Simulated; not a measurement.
H2BFN, SMILES `N[B-]F` (lower singlet) (charge -1, multiplicity 1). This singlet lies 0.93 eV below the relaxed triplet at the level frozen-core CCSD(T)/aug-cc-pVTZ.

Cartesian coordinates (Å):
SMILES: N[B-]F
```xyz
5

N     -0.5093    -0.0942     0.0136
B      0.8295    -0.5441     0.2353
F      1.7150     0.4768    -0.1046
H     -0.7319     0.8404    -0.3410
H     -1.3032    -0.6789     0.1967
```
Charge -1, spin multiplicity 1.

The restricted HF start is unstable towards unrestricted orbitals.

Problem. Give the natural occupations of the active orbitals, the CASSCF energy and the corrected energy for frozen-core SC-NEVPT2@CASSCF(2e,2o)/aug-cc-pVTZ // B3LYP-D3(BJ)/def2-TZVPD run with an electronic-structure code.

Solution. 
```
Item                        Value
-------------------  ------------
natural occupations    1.86, 0.14
CASSCF energy        -179.8412 Ha
corrected energy     -180.4113 Ha
```
